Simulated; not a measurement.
Results of a calculation; reference values are marked as such.
The argon ion Ar+, 17 electrons, occupied as [Ne] 3s2 3p5. Level of theory: scalar-relativistic Kohn-Sham, AM05, spin-unpolarised, spherical densities, point nucleus (a radial shooting solver on a logarithmic mesh with Libxc functionals).

Radial electron density D(r) = 4 pi r^2 rho(r):

```
   r/bohr * D(r) (the largest magnitude, 21, reaches the edge; | marks zero)
 0.006479 |   *
 0.007306 |    *
 0.008237 |      *
 0.009287 |       *
  0.01047 |         *
  0.01181 |           *
  0.01331 |             *
  0.01501 |                *
  0.01692 |                   *
  0.01908 |                       *
  0.02151 |                          *
  0.02426 |                               *
  0.02735 |                                   *
  0.03083 |                                       *
  0.03477 |                                           *
   0.0392 |                                               *
   0.0442 |                                                  *
  0.04983 |                                                    *
  0.05618 |                                                      *
  0.06335 |                                                     *
  0.07142 |                                                    *
  0.08053 |                                                 *
   0.0908 |                                              *
   0.1024 |                                          *
   0.1154 |                                       *
   0.1291 |                                     *
   0.1456 |                                     *
   0.1641 |                                       *
   0.1851 |                                          *
   0.2086 |                                              *
   0.2352 |                                                  *
   0.2652 |                                                     *
   0.2991 |                                                      *
   0.3372 |                                                    *
   0.3802 |                                               *
   0.4286 |                                       *
   0.4833 |                               *
   0.5449 |                      *
   0.6144 |                *
   0.6927 |            *
    0.781 |           *
   0.8806 |           *
   0.9929 |            *
    1.119 |             *
    1.262 |             *
    1.423 |            *
    1.605 |          *
    1.809 |        *
     2.04 |     *
      2.3 |   *
    2.593 | *
    2.924 |*
    3.297 |*
    3.717 *
    4.191 *
    4.725 *
    5.327 *
```

D(r) has 3 maxima, at r = 0.0585, 0.292, 1.19 bohr, and minima at 0.141, 0.800 bohr, inside which lie 2.17, 10.36 electrons.

Cost: the calculation behind this took 0.08 s of wall time on one thread (processor not recorded).
